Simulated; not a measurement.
Reactions of CH8O2Si2, SMILES `C[Si](O)(O)[SiH3]`.

Computed with an electronic-structure code on PBE0-D4/def2-TZVP structures; ΔE is electronic, products minus reactants. CBS: MP2 limit from def2 TZ/QZ plus the TZ coupled-cluster correction, frozen cores. This one scheme is used for every species. DFT in def2-TZVPP. B3LYP here is the variant with VWN-RPA as its local correlation; programs differ in this. For Se outer-core shells are correlated without core-valence functions, which leaves a few kJ/mol of doubt a bond. Scalar relativity is left out up to krypton. Each species was taken in one conformer, which may not be the lowest.

| reaction | r2SCAN-D4 (kJ/mol) | B3LYP-D4 (kJ/mol) |
| --- | --- | --- |
| `C[Si](O)(O)[SiH3]` + `OBS` → `OBS[SiH3]` + `C[SiH](O)O` | -64 | -63 |
| `C[Si](O)(O)[SiH3]` + `O=C(O)[SeH]` → `O=C([SeH])O[SiH3]` + `C[SiH](O)O` | -88 | -93 |
| `C[Si](O)(O)[SiH3]` + `CC(C)O[SiH3]` → `O[Si](O)([SiH3])O[SiH3]` + `CC(C)C` | -161 | -163 |
| `C[Si](O)(O)[SiH3]` + `CNCS` → `CNCSC` + `O[SiH](O)[SiH3]` | 42 | 41 |
| `C[Si](O)(O)[SiH3]` + `SCO[SiH2]S` → `C[Si](O)([SiH3])S` + `O[SiH2]OCS` | -18 | -17 |

Question: Give the CCSD(T)/CBS values in the same order. (Best estimate.)

Answer: The calculation gave: -67, -97, -169, 43, -17 kJ/mol.

Largest T1 diagnostic: 0.014, for `O=C([SeH])O[SiH3]`.

Wall-clock times of runs on species here: PBE0-D4/def2-TZVP vibrational analysis (8 runs), 20 s to 4.1 min each. They ran on 2 to 4 threads of various AMD EPYC, Arm Neoverse and Intel Xeon processors (where recorded), plus one NVIDIA H100 GPU for one of the runs. Some shared hosts and GPUs; development build.
